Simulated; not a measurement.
Results of a calculation; reference values are marked as such.
The lawrencium ion Lr2+, configuration [Rn] 5f14 7s1.

Code: a radial shooting solver on a logarithmic mesh with Libxc functionals. Model: Dirac Kohn-Sham, PBE, spin-unpolarised, spherical densities, finite nucleus; Fermi nuclear charge, rms radius 5.95 fm (estimated from 0.836 A^(1/3) + 0.57 fm).

Energy parts (eV):
total: -1026570.64
kinetic: 1351033.51
electron-nucleus: -2736135.53
Hartree: 374694.55
exchange-correlation: -16163.18

Orbitals (lengths in bohr, moments of r in powers of bohr; r(max) is where P^2 peaks):
orbital,occ.,eigenvalue (eV),r(max),small-component weight
1s1/2,2,-153267.6,0.006496,1.67e-01
2s1/2,2,-29954.53,0.04045,4.03e-02
2p1/2,2,-29057.03,0.02771,4.06e-02
2p3/2,4,-22226.95,0.03820,3.25e-02
3s1/2,2,-7834.010,0.1151,1.40e-02
3p1/2,2,-7409.564,0.1056,1.41e-02
3p3/2,4,-5790.163,0.1261,1.16e-02
3d3/2,4,-5123.687,0.09607,1.15e-02
3d5/2,6,-4820.163,0.1013,1.10e-02
4s1/2,2,-2132.521,0.2550,5.32e-03
4p1/2,2,-1931.841,0.2498,5.23e-03
4p3/2,4,-1486.452,0.2882,4.30e-03
4d3/2,4,-1170.906,0.2746,4.08e-03
4d5/2,6,-1093.297,0.2850,3.87e-03
4f5/2,6,-677.5352,0.2364,3.53e-03
4f7/2,8,-655.6005,0.2409,3.44e-03
5s1/2,2,-510.8057,0.5157,1.89e-03
5p1/2,2,-426.0487,0.5244,1.78e-03
5p3/2,4,-307.8002,0.5998,1.42e-03
5d3/2,4,-183.9916,0.6308,1.19e-03
5d5/2,6,-166.6876,0.6540,1.11e-03
5f5/2,6,-29.4051,0.7559,6.39e-04
5f7/2,8,-26.7448,0.7724,6.05e-04
6s1/2,2,-86.5852,1.074,4.62e-04
6p1/2,2,-60.6834,1.157,3.75e-04
6p3/2,4,-42.1152,1.377,2.52e-04
7s1/2,1,-18.2111,2.673,6.93e-05

The highest occupied level is 7s1/2 at -18.211 eV. Summed over all electrons, <r^2> = 57.04 bohr^2, which gives a Langevin (diamagnetic) susceptibility term of -45.2 x 10^-6 cm^3/mol.

Cost: the run behind this took 0.3 s on one thread (processor not recorded).
